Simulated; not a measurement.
Results of a calculation; reference values are marked as such.
Hg I, 80 electrons, occupied as [Kr] 4d10 4f14 5s2 5p4 5d10 6s2 7s2 (not the ground configuration).

Code: a radial shooting solver on a logarithmic mesh with Libxc functionals. Model: Dirac Kohn-Sham, BLYP, spin-unpolarised, spherical densities, point nucleus; open shells fill j = l - 1/2 first.

Energy parts (hartree):
part                       energy
total                 -19658.0773
kinetic                22691.9210
electron-nucleus      -49548.3321
Hartree                 7572.0302
exchange-correlation    -373.6964

Orbitals (lengths in bohr, moments of r in powers of bohr; r(max) is where P^2 peaks):
[
 {"orbital": "1s1/2", "occ.": "2", "eigenvalue (hartree)": "-3053.143", "<r^2>": "0.0003806", "<r>": "0.01658", "r(max)": "0.01022"},
 {"orbital": "2s1/2", "occ.": "2", "eigenvalue (hartree)": "-541.3484", "<r^2>": "0.005736", "<r>": "0.06923", "r(max)": "0.05934"},
 {"orbital": "2p1/2", "occ.": "2", "eigenvalue (hartree)": "-519.3644", "<r^2>": "0.004053", "<r>": "0.05692", "r(max)": "0.04361"},
 {"orbital": "2p3/2", "occ.": "4", "eigenvalue (hartree)": "-447.7479", "<r^2>": "0.005239", "<r>": "0.06559", "r(max)": "0.05110"},
 {"orbital": "3s1/2", "occ.": "2", "eigenvalue (hartree)": "-129.0680", "<r^2>": "0.03723", "<r>": "0.1801", "r(max)": "0.1670"},
 {"orbital": "3p1/2", "occ.": "2", "eigenvalue (hartree)": "-119.1829", "<r^2>": "0.03391", "<r>": "0.1704", "r(max)": "0.1558"},
 {"orbital": "3p3/2", "occ.": "4", "eigenvalue (hartree)": "-103.3201", "<r^2>": "0.04031", "<r>": "0.1863", "r(max)": "0.1710"},
 {"orbital": "3d3/2", "occ.": "4", "eigenvalue (hartree)": "-86.98391", "<r^2>": "0.03085", "<r>": "0.1621", "r(max)": "0.1330"},
 {"orbital": "3d5/2", "occ.": "6", "eigenvalue (hartree)": "-83.58556", "<r^2>": "0.03259", "<r>": "0.1669", "r(max)": "0.1372"},
 {"orbital": "4s1/2", "occ.": "2", "eigenvalue (hartree)": "-29.00756", "<r^2>": "0.1799", "<r>": "0.3990", "r(max)": "0.3761"},
 {"orbital": "4p1/2", "occ.": "2", "eigenvalue (hartree)": "-24.77276", "<r^2>": "0.1832", "<r>": "0.4011", "r(max)": "0.3741"},
 {"orbital": "4p3/2", "occ.": "4", "eigenvalue (hartree)": "-20.94025", "<r^2>": "0.2154", "<r>": "0.4353", "r(max)": "0.4052"},
 {"orbital": "4d3/2", "occ.": "4", "eigenvalue (hartree)": "-14.02710", "<r^2>": "0.2262", "<r>": "0.4423", "r(max)": "0.3975"},
 {"orbital": "4d5/2", "occ.": "6", "eigenvalue (hartree)": "-13.31254", "<r^2>": "0.2375", "<r>": "0.4534", "r(max)": "0.4071"},
 {"orbital": "4f5/2", "occ.": "6", "eigenvalue (hartree)": "-4.41207", "<r^2>": "0.2750", "<r>": "0.4778", "r(max)": "0.3640"},
 {"orbital": "4f7/2", "occ.": "8", "eigenvalue (hartree)": "-4.25739", "<r^2>": "0.2826", "<r>": "0.4844", "r(max)": "0.3686"},
 {"orbital": "5s1/2", "occ.": "2", "eigenvalue (hartree)": "-5.08135", "<r^2>": "0.8957", "<r>": "0.8940", "r(max)": "0.8250"},
 {"orbital": "5p1/2", "occ.": "2", "eigenvalue (hartree)": "-3.66550", "<r^2>": "1.035", "<r>": "0.9583", "r(max)": "0.8678"},
 {"orbital": "5p3/2", "occ.": "2", "eigenvalue (hartree)": "-2.96526", "<r^2>": "1.240", "<r>": "1.049", "r(max)": "0.9444"},
 {"orbital": "5d3/2", "occ.": "4", "eigenvalue (hartree)": "-1.01552", "<r^2>": "2.054", "<r>": "1.332", "r(max)": "1.108"},
 {"orbital": "5d5/2", "occ.": "6", "eigenvalue (hartree)": "-0.93380", "<r^2>": "2.197", "<r>": "1.376", "r(max)": "1.141"},
 {"orbital": "6s1/2", "occ.": "2", "eigenvalue (hartree)": "-0.62524", "<r^2>": "5.860", "<r>": "2.281", "r(max)": "2.002"},
 {"orbital": "6p1/2", "occ.": "0", "eigenvalue (hartree)": "-0.33635", "<r^2>": "8.783", "<r>": "2.775", "r(max)": "2.346"},
 {"orbital": "6p3/2", "occ.": "0", "eigenvalue (hartree)": "-0.26812", "<r^2>": "11.02", "<r>": "3.107", "r(max)": "2.609"},
 {"orbital": "6d3/2", "occ.": "0", "eigenvalue (hartree)": "-0.03369", "<r^2>": "48.01", "<r>": "6.402", "r(max)": "5.251"},
 {"orbital": "6d5/2", "occ.": "0", "eigenvalue (hartree)": "-0.03157", "<r^2>": "50.70", "<r>": "6.583", "r(max)": "5.382"},
 {"orbital": "7s1/2", "occ.": "2", "eigenvalue (hartree)": "-0.08636", "<r^2>": "43.20", "<r>": "6.211", "r(max)": "5.533"}
]

The highest occupied level is 7s1/2 at -2.350 eV. The configuration is held as typed, so some empty levels lie below it. The density falls to 0.001 e/bohr^3 at r = 5.91 bohr.

The run behind this took 0.2 s (wall time) on one thread (processor not recorded).
